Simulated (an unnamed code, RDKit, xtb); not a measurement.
Molecule: sum formula PNH (charge +1, singlet). It need not be the lowest isomer of its formula. SMILES: P#[NH+]

Atoms: N1, P2, H3. Bonds: N1-P2, N1-H3.

Optimised bond lengths (Å) and angles (degrees) at several levels: GFN-FF with xtb; UFF with RDKit; GFN1-xTB with xtb; GFN2-xTB with xtb; HF/def2-TZVP with the unnamed code; PBE0/def2-TZVP with the unnamed code; MP2/def2-TZVP with the unnamed code.

```tsv
coordinate	GFN-FF	UFF	GFN1-xTB	GFN2-xTB	HF/def2-TZVP	PBE0/def2-TZVP	MP2/def2-TZVP
N1-P2	1.570	1.494	1.482	1.453	1.423	1.451	1.476
N1-H3	1.003	1.001	1.026	1.002	0.999	1.014	1.019
P2-N1-H3	180.0	180.0	180.0	180.0	180.0	180.0	180.0
```
